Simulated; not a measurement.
Reactions of ClH2ISi, SMILES `Cl[SiH2]I`.

Isolated molecules relaxed with PBE0-D4/def2-TZVP; ΔE leaves out vibrations. CCSD(T)/CBS is the MP2 limit (def2-TZVPP, def2-QZVPP) plus CCSD(T) − MP2 in def2-TZVPP, frozen cores. This one scheme is used for every species. Double bonds are as drawn, so ΔE can hold a change between cis and trans. def2 core potentials past Kr. For Br, Ga, I outer-core shells are correlated without core-valence functions, which leaves a few kJ/mol of doubt a bond. Scalar relativity is left out up to krypton. Each species was taken in one conformer, which may not be the lowest.

**Question.** Order these by ΔE at CCSD(T)/CBS, lowest first. (Best estimate.)
A. `Cl[SiH2]I` + `F[CH2][GaH][F]` → `F[CH2][GaH][SiH2]Cl` + `FI`
B. `Cl[SiH2]I` + `FCI` → `F[SiH2]I` + `ClCI`
C. `Cl[SiH2]I` + `CBO` → `CB(O)[SiH2]I` + HCl
D. `Cl[SiH2]I` + `OC/C=C/Br` → `OC[SiH2]Cl` + `Br/C=C/I`
E. `Cl[SiH2]I` + `C[SiH2]C` → `C[SiH2]C[SiH2]Cl` + HI
F. `Cl[SiH2]I` + `C=CN[SiH3]` → `C=CN([SiH3])[SiH2]Cl` + HI
G. `Cl[SiH2]I` + `[SiH3][CH2][GaH][Cl]` → `[SiH3]C[SiH2]I` + `[Cl][GaH][Cl]`
H. `Cl[SiH2]I` + `CO[SiH2]S` → `CO[SiH2]S[SiH2]Cl` + HI

**Answer.** B (-60.3 kJ/mol), G (-27.7 kJ/mol), H (+13.4 kJ/mol), F (+28.3 kJ/mol), E (+72.2 kJ/mol), C (+108.9 kJ/mol), D (+118.9 kJ/mol), A (+329.6 kJ/mol).

Largest T1 diagnostic: 0.013, for `F[CH2][GaH][F]`.

Wall-clock times of runs on species here: PBE0-D4/def2-TZVP vibrational analysis (18 runs), 1.5 s to 4.7 min each. They ran on 2 to 4 threads of various AMD EPYC, Arm Neoverse and Intel Xeon processors (where recorded), plus one NVIDIA H100 GPU for 2 of the runs. Some shared hosts and GPUs; development build.
